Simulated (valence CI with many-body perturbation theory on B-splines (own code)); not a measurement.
## Level structure of Cn39+

Calculated by valence CI with perturbative core correlation (CI+MBPT): five valence electrons over a frozen Dirac-Fock core [Xe] 4f14, radial functions for each j: 7 s, 7 p, 8 d, 6 f, 4 g, 1 h, with the one-electron correlation potential Σ1 (screened to all orders), the two-electron term Σ2, the three-electron term Σ3, Breit, model QED; selected single and double excitations, second order for the rest, scaled by the run's own slope (own B-spline code, finite nucleus).

No measured spectrum was set against this ion. As an estimate, large intervals hold to a few tenths of a per cent, small ones and those within an open d or f shell to about a per cent. Excitations out of the core, of the other parity, are not computed and may begin above about 131 eV (a cautious bound); beyond it only levels of the ground parity were kept, without lifetimes. The start configuration was taken from a lighter ion of the sequence.

Levels 1 to 37 of 37, with energies above the lowest level, (5d3/2^4 5d5/2) J=5/2. "Leading %" is the weight of the configuration and term that name the level; weights of strongly mixed levels are sums over their largest components and can fall short. In the jj column 3d3/2^4 stands for four electrons in 3d with j = 3/2. Lifetimes count E1, E2, E3, M1 and M2 decay at the calculated energies, and are blank where another channel may lead or the interval is too uncertain; long ones can be off by a factor of two.

| No. | Configuration | Term | J | E (cm⁻¹) | Leading % | Lifetime | Second component | Leading jj |
| --- | --- | --- | --- | --- | --- | --- | --- | --- |
| 1 | 5d⁵ | ²D | 5/2 | 0 | 27 |  | 22 % 5d⁵ ⁴P | 5d3/2^4 5d5/2 (99 %) |
| 2 | 5d⁵ | ⁶S | 5/2 | 282230 | 30 | 1.49 μs | 23 % 5d⁵ ⁴P | 5d3/2^3 5d5/2^2 (98 %) |
| 3 | 5d⁵ | ⁴G | 7/2 | 311930 | 29 | 3.28 μs | 25 % 5d⁵ ²F | 5d3/2^3 5d5/2^2 (99 %) |
| 4 | 5d⁵ | ⁴D | 3/2 | 316170 | 38 | 1.61 μs | 26 % 5d⁵ ⁴P | 5d3/2^3 5d5/2^2 (99 %) |
| 5 | 5d⁵ | ²H | 11/2 | 319620 | 47 |  | 28 % 5d⁵ ⁴G | 5d3/2^3 5d5/2^2 (99 %) |
| 6 | 5d⁵ | ²G | 9/2 | 331280 | 36 | 915 μs | 23 % 5d⁵ ⁴F | 5d3/2^3 5d5/2^2 (99 %) |
| 7 | 5d⁵ | ²D | 5/2 | 340430 | 40 | 77.8 μs | 22 % 5d⁵ ²F | 5d3/2^3 5d5/2^2 (98 %) |
| 8 | 5d⁵ | ²F | 7/2 | 350860 | 40 | 94.4 μs | 38 % 5d⁵ ²G | 5d3/2^3 5d5/2^2 (99 %) |
| 9 | 5d⁵ | ²S | 1/2 | 351320 | 36 | 278 μs | 33 % 5d⁵ ⁴P | 5d3/2^3 5d5/2^2 (97 %) |
| 10 | 5d⁵ | ²D | 3/2 | 398080 | 66 | 22.0 μs | 17 % 5d⁵ ⁴F | 5d3/2^3 5d5/2^2 (97 %) |
| 11 | 5d⁵ | ⁶S | 5/2 | 590830 | 39 | 790 ns | 25 % 5d⁵ ²D | 5d3/2^2 5d5/2^3 (98 %) |
| 12 | 5d⁵ | ⁴D | 7/2 | 614940 | 52 | 1.35 μs | 43 % 5d⁵ ⁴G | 5d3/2^2 5d5/2^3 (99 %) |
| 13 | 5d⁵ | ⁴G | 11/2 | 619920 | 51 | 2.02 μs | 48 % 5d⁵ ²I | 5d3/2^2 5d5/2^3 (99 %) |
| 14 | 5d⁵ | ⁴G | 9/2 | 623060 | 65 | 2.01 μs | 34 % 5d⁵ ²G | 5d3/2^2 5d5/2^3 (99 %) |
| 15 | 5d⁵ | ⁴D | 1/2 | 631860 | 79 | 1.08 μs | 19 % 5d⁵ ²S | 5d3/2^2 5d5/2^3 (99 %) |
| 16 | 5d⁵ | ²I | 13/2 | 636450 | 100 | 10.1 μs |  | 5d3/2^2 5d5/2^3 (100 %) |
| 17 | 5d⁵ | ⁴P | 3/2 | 638340 | 54 | 844 ns | 36 % 5d⁵ ⁴F | 5d3/2^2 5d5/2^3 (99 %) |
| 18 | 5d⁵ | ²F | 5/2 | 640030 | 42 | 1.46 μs | 33 % 5d⁵ ⁴D | 5d3/2^2 5d5/2^3 (99 %) |
| 19 | 5d⁵ | ²H | 9/2 | 657080 | 52 | 1.33 μs | 48 % 5d⁵ ⁴F | 5d3/2^2 5d5/2^3 (100 %) |
| 20 | 5d⁵ | ²G | 7/2 | 661610 | 61 | 4.12 μs | 36 % 5d⁵ ²F | 5d3/2^2 5d5/2^3 (99 %) |
| 21 | 5d⁵ | ⁴F | 5/2 | 664460 | 66 | 1.22 μs | 26 % 5d⁵ ²D | 5d3/2^2 5d5/2^3 (99 %) |
| 22 | 5d⁵ | ²D | 3/2 | 664770 | 81 | 3.12 μs | 18 % 5d⁵ ⁴D | 5d3/2^2 5d5/2^3 (97 %) |
| 23 | 5d⁵ | ⁴P | 1/2 | 680700 | 50 | 1.75 μs | 44 % 5d⁵ ²P | 5d3/2^2 5d5/2^3 (96 %) |
| 24 | 5d⁵ | ²G | 7/2 | 684050 | 49 | 2.51 μs | 31 % 5d⁵ ²F | 5d3/2^2 5d5/2^3 (99 %) |
| 25 | 5d⁵ | ²G | 9/2 | 705600 | 81 | 4.64 μs | 10 % 5d⁵ ²H | 5d3/2^2 5d5/2^3 (99 %) |
| 26 | 5d⁵ | ²P | 3/2 | 738800 | 74 | 4.34 μs | 23 % 5d⁵ ²D | 5d3/2^2 5d5/2^3 (99 %) |
| 27 | 5d⁵ | ²D | 5/2 | 752180 | 82 | 2.82 μs | 9 % 5d⁵ ²F | 5d3/2^2 5d5/2^3 (98 %) |
| 28 | 5d⁵ | ⁴P | 5/2 | 930410 | 33 | 547 ns | 25 % 5d⁵ ²F | 5d3/2 5d5/2^4 (98 %) |
| 29 | 5d⁵ | ²F | 7/2 | 955690 | 28 | 788 ns | 26 % 5d⁵ ⁴F | 5d3/2 5d5/2^4 (99 %) |
| 30 | 5d⁵ | ⁴D | 3/2 | 961060 | 33 | 638 ns | 27 % 5d⁵ ²D | 5d3/2 5d5/2^4 (99 %) |
| 31 | 5d⁵ | ²H | 11/2 | 963590 | 53 | 1.03 μs | 26 % 5d⁵ ²I | 5d3/2 5d5/2^4 (99 %) |
| 32 | 5d⁵ | ²G | 9/2 | 977400 | 48 | 1.10 μs | 20 % 5d⁵ ⁴F | 5d3/2 5d5/2^4 (99 %) |
| 33 | 5d⁵ | ²D | 5/2 | 988200 | 55 | 1.02 μs | 23 % 5d⁵ ²F | 5d3/2 5d5/2^4 (98 %) |
| 34 | 5d⁵ | ²G | 7/2 | 996160 | 47 | 1.09 μs | 37 % 5d⁵ ²F | 5d3/2 5d5/2^4 (99 %) |
| 35 | 5d⁵ | ²S | 1/2 | 1008300 | 39 | 1.08 μs | 38 % 5d⁵ ²P | 5d3/2 5d5/2^4 (97 %) |
| 36 | 5d⁵ | ²D | 3/2 | 1052500 | 73 | 905 ns | 15 % 5d⁵ ²P | 5d3/2 5d5/2^4 (98 %) |
| 37 | 5d⁵ | ²D | 5/2 | 1291100 | 34 |  | 24 % 5d⁵ ²F | 5d5/2^5 (99 %) |

The ionisation energy to 5d⁴ ³P0 of the next ion comes out as 1406.7 eV. All 37 levels together are meant to be complete up to 1056600 cm⁻¹.

Time and hardware: the run behind this needed 9 min of wall time on one thread of Intel Xeon at 2.3 GHz. The host was shared, so the time is rough.
